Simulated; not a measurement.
A set of 12 reactions (substitution), with CCSD(T)/CBS values in kJ/mol:

```csv
reaction,ΔE
`CCOC(=O)C(C)CC` + `NCS` → `CCNCS` + `CCC(C)C(=O)O`,-13.8
`CNB(C)Cl` + `CNB[SiH3]` → `CN(C)B[SiH3]` + `CNBCl`,71.4
`C=C(O)OCF` + `[NH2][SnH3]` → `FC[NH][SnH3]` + `C=C(O)O`,-29.7
`C=CCC[SiH3]` + `O=CN[SiH3]` → `C=CN([SiH3])C=O` + `CC[SiH3]`,15.1
`CCCCCCCCCCC` + `OCF` → `CCCOCF` + `CCCCCCCC`,32.3
`C=NCS[SiH3]` + `[OH][SbH2]` → `C=NC[O][SbH2]` + `[SiH3]S`,17.0
`O=CCC=O` + `CNC=N` → `CN(C=N)C=O` + `CC=O`,-69.1
`CCCCC(N)=O` + HI → `CCCI` + `CC(N)=O`,-5.1
`CNB(F)[SiH2]Cl` + `CC(N)N` → `CNC(C)N` + `NB(F)[SiH2]Cl`,1.0
`B[C](=C)[SnH3]` + H₂S → `BC(=C)S` + `[SnH4]`,21.8
`C/C(F)=C(/C)Cl` + `[Cl][Hf]([Cl])([Cl])[SeH]` → `C[Se][Hf]([Cl])([Cl])[Cl]` + `C/C(Cl)=C/F`,29.8
`C=C(F)O[SiH2]C` + `C[O][SnH2][SeH]` → `C[O][SnH2][Se]C` + `C=C(F)O[SiH3]`,59.0
```

Gas-phase electronic energies from the program, PBE0-D4/def2-TZVP geometries. CCSD(T)/CBS adds triple-zeta CCSD(T) − MP2 to the extrapolated MP2 energy (def2 sets, frozen cores). This one scheme is used for every species. Double bonds are as drawn, so ΔE can hold a change between cis and trans. DFT in def2-TZVPP. B3LYP here is the variant with VWN-RPA as its local correlation; programs differ in this. Elements past krypton have def2 core potentials. For Hf, I, Sb, Se, Sn outer-core shells are correlated without core-valence functions, which leaves a few kJ/mol of doubt a bond. Scalar relativity is left out up to krypton. One conformer a species, not always the lowest.

**Question.** Give the mean, mean absolute and largest difference (level minus CCSD(T)/CBS, kJ/mol) for: r2SCAN-D4, PBE0-D4, ωB97X-V, B2PLYP, PBE, r2SCAN, B3LYP, HF/def2-TZVPP, MP2/def2-TZVPP, CCSD(T)/def2-TZVPP, HF/def2-QZVPP, SCS-MP2/def2-QZVPP, HF/CBS(def2), CCSD/CBS(def2). (Estimate.)

**Answer.** The calculation gave: 
| level | mean | mean absolute | largest |
| --- | --- | --- | --- |
| r2SCAN-D4 | -2.2 | 5.0 | -17.0 |
| PBE0-D4 | -1.7 | 3.8 | -14.6 |
| ωB97X-V | -0.9 | 3.7 | -9.9 |
| B2PLYP | -2.1 | 2.8 | -10.3 |
| PBE | -3.6 | 4.6 | -19.8 |
| r2SCAN | -2.4 | 5.2 | -17.4 |
| B3LYP | -2.6 | 4.6 | -17.1 |
| HF/def2-TZVPP | 0.8 | 6.5 | -17.7 |
| MP2/def2-TZVPP | -1.2 | 2.6 | -6.9 |
| CCSD(T)/def2-TZVPP | -0.8 | 2.3 | 7.0 |
| HF/def2-QZVPP | 1.0 | 6.5 | -17.7 |
| SCS-MP2/def2-QZVPP | -0.8 | 1.5 | -4.0 |
| HF/CBS(def2) | 1.0 | 6.5 | -17.7 |
| CCSD/CBS(def2) | 1.0 | 1.4 | 2.9 |

The largest T1 diagnostic in the set is 0.016, for `O=CCC=O` (customary mark 0.02).

CCSD(T)/CBS is a level of theory with its own doubt, and the functionals carry their triple-zeta basis error, so these figures describe this set and don't rank the functionals.

Wall times of runs on species here (2 to 35 atoms): PBE0-D4/def2-TZVPP single point (48 runs), 0.25 to 67 s each on 2 to 11 threads, plus one NVIDIA H100 GPU for 9 of the runs; CCSD(T)/def2-QZVPP single point (4 runs), 2.6 to 19 s each on 2 threads, plus one NVIDIA H100 GPU for 2 of the runs; PBE0-D4/def2-TZVP relaxation (48 runs), 0.6 s to 4.8 min each on 2 to 11 threads, plus one NVIDIA H100 GPU for 11 of the runs; PBE0-D4/def2-TZVP vibrational analysis (24 runs), 2.9 s to 7.6 min each on 2 to 4 threads. They ran on various AMD EPYC, Arm Neoverse and Intel Xeon processors (where recorded). Some hosts and some GPUs were shared with other jobs. The program was a development build.
